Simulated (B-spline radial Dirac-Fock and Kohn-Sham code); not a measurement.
Pu²⁰⁺: scattering cross sections and density moments

System: Pu²⁰⁺ in the configuration [Xe] 4f14 5d6.

Method: Dirac-Fock densities. Computed with an atomic code on a B-spline grid.

* Sum of ⟨r⟩: 23.64 bohr
* Sum of ⟨r²⟩: 12.55 bohr²
* Sum of ⟨1/r⟩: 801.77 per bohr
* Langevin diamagnetic susceptibility: -9.94 × 10⁻⁶ cm³/mol
* Lamb shielding (α²/3)Σ⟨1/r⟩: 14230 ppm

Coherent scattering is the Thomson cross section weighted by f₀², without anomalous dispersion; incoherent scattering is Klein-Nishina weighted by S. The Lamb formula is the non-relativistic shielding expression. Electron correlation is left out. A dash stands where the photon energy is too low for the approximation behind that column; near and below the binding energies the other columns are rough too.

| hν (keV) | coherent (b) | incoherent (b) | incoherent per electron (b) |
| --- | --- | --- | --- |
| 1 | 3614 | – | – |
| 2 | 3528 | – | – |
| 5 | 3037 | 3.192 | 0.0431 |
| 8.0478 | 2433 | 6.257 | 0.0846 |
| 10 | 2094 | 8.138 | 0.110 |
| 17.4793 | 1245 | 14.08 | 0.190 |
| 100 | 103.3 | 28.60 | 0.386 |
| 200 | 31.15 | 26.88 | 0.363 |
